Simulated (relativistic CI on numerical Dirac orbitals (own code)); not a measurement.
Computed by Dirac-Coulomb-Breit CI, KLI orbitals optimised for each configuration, model QED, unscaled Slater integrals (own radial code, finite nucleus).

The strongest absorption lines from the ground level of an ion, among the configurations computed and to levels below about 45700 eV (vacuum wavelength in Å, gf): 0.2739 (0.18), 0.3285 (0.059), 0.3336 (0.67), 0.3660 (0.27), 0.3870 (0.42), 0.5090 (2.1), 0.5249 (0.19), 0.6446 (0.32).

Task: Which ion is it?
A. Bh XCVIII
B. Cf LXXXIX
C. Lv CVII
D. Lv CV

Result: C. Lv CVII has 10 electrons and the ground level 2s2 2p6 1S_0; the strongest line goes to 2s2 2p5 3d 1P°_1. The pattern of lines fixes the number of electrons, and along that sequence the line energies rise steadily with the charge (about as its square where n changes within one kind of shell, about linearly where n is kept but much faster in heavy ions where fine structure, which grows about as Z⁴, sets the gap, and irregularly where shells cross), which fixes Z. Configurations outside the model, such as inner-shell arrays, can give stronger lines. At this charge energies of transitions that change n are usually good to better than 1 %, and those within a shell (Δn = 0) to a few per cent.

LS names give the leading component of a level, which can be under half, so a name can repeat, a term be missing and a line seem to break the LS rules.

The run behind this took 0.86 s of wall time on one thread (processor not recorded).
